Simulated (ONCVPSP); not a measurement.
What one change does to a pseudopotential (radium (Ra), ONCV)

* Element: radium
* Generator: ONCVPSP 4.0.1
* Type: optimised norm-conserving Vanderbilt (ONCV)
* Functional: LDA (Perdew-Zunger)
* Relativity: scalar-relativistic
* Frozen core: [Xe] 4f14 5d10
* Valence charge: 10
* Reference configuration: 6s2 6p6 7s1.5 (charge +0.5)
* Partial waves: 6s+7s: rc 2.85 bohr, ncon 5, nbas 10, qcut 3.6 1/bohr, 2 projectors; 6p: rc 2.85 bohr, ncon 3, nbas 6, qcut 3.7 1/bohr, 2 projectors, debl 2.3 Ha; d scattering state at 0.26 Ha: rc 2.30 bohr, ncon 3, nbas 6, qcut 4.3 1/bohr, 2 projectors, debl 0.8 Ha
* Local potential: polynomial inside 1.90 bohr (lpopt 5, dvloc0 0 Ha)
* Core correction: none

In the d channel the program set the typed energies aside and used 0.050, 0.850 Ha.

Change: s: qcut 4.9.

Cutoffs: the cutoffs (Ha) at which the residual kinetic energy of the hardest occupied pseudo-wave falls to 1 and 0.1 mHa per electron; they do not see the model core or the augmentation charge, which bear on the density cutoff. Errors are all-electron minus pseudo energies relative to the spin-unpolarised reference configuration.

What does the change do?

The potential gets harder (5.1 Ha and 9.3 Ha → 8.0 Ha and 9.5 Ha); of the 4 tests that both files solve, the error grows in 0 and shrinks in 1 by more than 15 % and 0.3 meV (median size 2.0 → 1.2 meV); neither file shows a bound ghost. The waves are optimised to have the least kinetic energy above qcut, so the cutoff follows it (qcut²/2 in Ha).

| quantity | base | changed |
| --- | --- | --- |
| cutoff, loose | 5.1 Ha | 8.0 Ha |
| cutoff, tight | 9.3 Ha | 9.5 Ha |
| loose cutoff by channel | s 5.1 Ha, p 3.5 Ha | s 8.0 Ha, p 3.5 Ha |
| bound ghosts | none | none |
| GHOST(+) flags under 300 eV | s at 29.1 eV, p at 86.5 eV | s at 41.6 eV, p at 86.5 eV |
| error for 6s2 6p6 7s2, meV [ΔE -2.26 eV] | +0.3 | +0.4 |
| error for 6s2 6p6 7s1, meV [ΔE 3.39 eV] | -0.6 | -0.5 |
| error for 6s2 6p6 7s0, meV [ΔE 13.75 eV] | -3.3 | -2.0 |
| error for 6s2 6p6 7s0 7p1, meV [ΔE 6.58 eV] | +6.7 | +7.5 |
| s: phases at 2.90 bohr within 0.05 rad from the reference energy up to (Ha; the scan ends near 5) | 1.0 | 1.4 |
| p: phases at 2.90 bohr within 0.05 rad from the reference energy up to (Ha; the scan ends near 5) | 3.0 | 3.0 |
| d: phases at 2.34 bohr within 0.05 rad from the reference energy up to (Ha; the scan ends near 5) | 2.5 | 2.5 |

Cost: of two timed runs behind this, the shorter took 3.5 s of wall time and the longer 3.6 s, on one thread (processor not recorded).
